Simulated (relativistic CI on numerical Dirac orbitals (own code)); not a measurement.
Slater and spin-orbit integrals, Ts⁷⁵⁺

These numbers are calculated, not measured: Dirac-Coulomb-Breit CI, separate exchange-only KLI orbitals for each configuration, model QED, unscaled Slater integrals (own radial code, finite nucleus).

Slater integrals F^k, G^k are unscaled and averaged over j, outside the closed core [Ar] 3d10; ζ comes from projecting the Hamiltonian with its Breit term on Σ l·s of the shell.

- 4s2.4p6.4d6: F^2(4d,4d) = 444060, F^4(4d,4d) = 302200, ζ(4d) = 624280 cm⁻¹; <r>(4d) = 0.2222, <r^2>(4d) = 0.05671 (bohr units).
- 4s2.4p6.4d5.4f: F^2(4d,4d) = 443880, F^4(4d,4d) = 302080, ζ(4d) = 623840, F^2(4d,4f) = 450820, F^4(4d,4f) = 291070, G^1(4d,4f) = 423580, G^3(4d,4f) = 302810, G^5(4d,4f) = 225810, ζ(4f) = 143100 cm⁻¹; <r>(4d) = 0.2223, <r^2>(4d) = 0.05677, <r>(4f) = 0.2025, <r^2>(4f) = 0.04617 (bohr units).
- 4s2.4p5.4d7: ζ(4p) = 6.3073e+06, F^2(4d,4d) = 444050, F^4(4d,4d) = 302190, F^2(4p,4d) = 443220, G^1(4p,4d) = 536540, G^3(4p,4d) = 343490, ζ(4d) = 623720 cm⁻¹; <r>(4p) = 0.2176, <r^2>(4p) = 0.05431, <r>(4d) = 0.2222, <r^2>(4d) = 0.05671 (bohr units).

(1) Give the Racah parameters of the d shell in 4s2.4p6.4d6.

Averages of the first 10 configurations, taken without configuration mixing, which lowers the lowest level and can move excited configurations by several eV; other configurations of the list can lie among them:

| Configuration | Parity | States | Average energy above the lowest level (eV) |
| --- | --- | --- | --- |
| 4s2.4p6.4d6 | even | 210 | 317.2 |
| 4s2.4p6.4d5.4f | odd | 3528 | 832.9 |
| 4s2.4p5.4d7 | odd | 720 | 1192.4 |
| 4s2.4p4.4d8 | even | 675 | 2073.7 |
| 4s.4p6.4d7 | even | 240 | 2228.0 |
| 4s.4p6.4d6.4f | odd | 5880 | 2739.1 |
| 4s2.4p6.4d5.5s | even | 504 | 1820.6 |
| 4p6.4d8 | even | 45 | 4148.6 |
| 4s2.4p6.4d5.5p | odd | 1512 | 2282.8 |
| 4s2.4p6.4d4.5s2 | even | 210 | 3338.4 |

Results:

(1) B = F²/49 − 5F⁴/441 = 5636 cm⁻¹ and C = 35F⁴/441 = 23984 cm⁻¹.

Timing: the run behind this took 2.9 s on one thread (processor not recorded).
